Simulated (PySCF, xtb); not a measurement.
C₂H₃O₂, SMILES [O-]C(=O)C, charge -1.

GFN2-xTB run with xtb at its own geometry gives an orbital gap of 5.33 eV.

Geometry optimised at PBE0-D3(BJ)/def2-SVPD.

**Question.** What does PySCF with r2SCAN/def2-TZVPD give? (An estimate is asked for; the answer gives what the named calculation found.)

**Answer.** gap 4.13 eV (levels 0.16 and 4.29 eV).
